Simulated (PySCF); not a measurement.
A side-by-side comparison of computed properties.

First species: C7H7ClS.
Geometry (GFN2-xTB, Å), atoms numbered from 1 in this order:
```xyz
16
C7H7ClS angstrom
C      2.7827   -0.8097    0.4231
C      1.6737   -0.8364   -0.0247
C      0.3129   -0.8349   -0.5374
C     -0.0423    0.5178   -1.1758
C     -0.5460    1.3466    0.0065
C     -1.3445    0.3415    0.8234
Cl    -2.9894    0.1280    0.1039
C     -0.6277   -0.9600    0.6370
S     -0.8140   -2.2689    1.5627
H      3.7645   -0.8006    0.7923
H      0.2033   -1.6788   -1.2249
H     -0.8429    0.3832   -1.9034
H      0.8135    0.9741   -1.6694
H      0.2979    1.6937    0.6067
H     -1.1424    2.2041   -0.2983
H     -1.5068    0.6091    1.8670
```

Second species: C₆H₉N.
Structure used (GFN2-xTB), in Å, numbered top down from 1:
```
atom  x, y, z in Å
C1     3.066    0.247    0.291
N2     1.673    0.415    0.049
C3     0.836   -0.378    0.567
C4    -0.572   -0.238    0.336
C5    -1.657   -0.925    0.731
C6    -2.620   -0.043   -0.007
C7    -1.374    0.757   -0.466
H8     3.304   -0.607    0.941
H9     3.449    1.165    0.742
H10    3.567    0.122   -0.671
H11    1.133   -1.219    1.218
H12   -1.814   -1.792    1.348
H13   -3.175   -0.531   -0.807
H14   -3.316    0.510    0.623
H15   -1.182    0.745   -1.536
H16   -1.323    1.781   -0.104
```

Levels: PBE0/def2-SVPD for HOMO energy, LUMO energy, HOMO–LUMO gap and static isotropic polarisability; TDDFT PBE0/def2-SVPD for lowest singlet excitation; TDA PBE0/def2-SVPD for lowest triplet excitation (Tamm–Dancoff). Geometries: GFN2-xTB. All species are isolated and taken at one optimised geometry, non-relativistic unless stated; the electronic structure was computed with PySCF and density fitting.

The conformers computed, where there is a choice (atom-mapped SMILES and torsion angles):
- `[CH3:1]/[N:2]=[CH:3]/[C:4]1=[CH:5][CH2:6][CH2:7]1`: N2–C3–C4–C5 179°

The conformers of `C#C[C@@H]1CC[C@@H](Cl)C1=S` aren't listed.

Task: Which has the higher static isotropic polarisability?

Result: The first: 110.5 au against 84.6 au, a difference of 25.9 au.

Task: Which of the two has the higher HOMO energy, and by how much?

Result: The first: -6.73 eV against -6.91 eV, a difference of 0.18 eV.

Task: Which of the two has the higher S1 energy, and by how much?

Result: The second: 4.36 eV against 2.22 eV, a difference of 2.14 eV.

Task: Which of the two has the higher LUMO energy, and by how much?

Result: The second: -1.08 eV against -2.79 eV, a difference of 1.71 eV.

Task: Which has the higher HOMO–LUMO gap?

Result: The second: 5.83 eV against 3.94 eV, a difference of 1.89 eV.

Task: Which of the two has the higher T1 energy, and by how much?

Result: The second: 3.18 eV against 1.73 eV, a difference of 1.45 eV.

On the first: The principal polarisabilities are 85.5, 116.8 and 129.2 au; their mean is the isotropic value. 1 of the 8 computed singlets lies in the visible range (750 to 380 nm, 1.65 to 3.26 eV), with an oscillator strength of 0.000.

On the second: The vertical singlet–triplet gap S1 − T1 is 1.18 eV (TDDFT singlet less Tamm–Dancoff triplet; S1: HOMO−1→LUMO, weight 0.98; T1: HOMO→LUMO, weight 0.95). S1 lies 1.47 eV below the HOMO–LUMO gap; its leading configuration is HOMO−1→LUMO, weight 0.98.

Of two timed runs behind this (TDDFT PBE0/def2-SVPD; inputs of 16 atoms), the shorter took 31 s of wall time and the longer 39 s, on one thread of Intel Xeon at 2.7 GHz (where recorded). Some hosts were shared, so the times are rough.
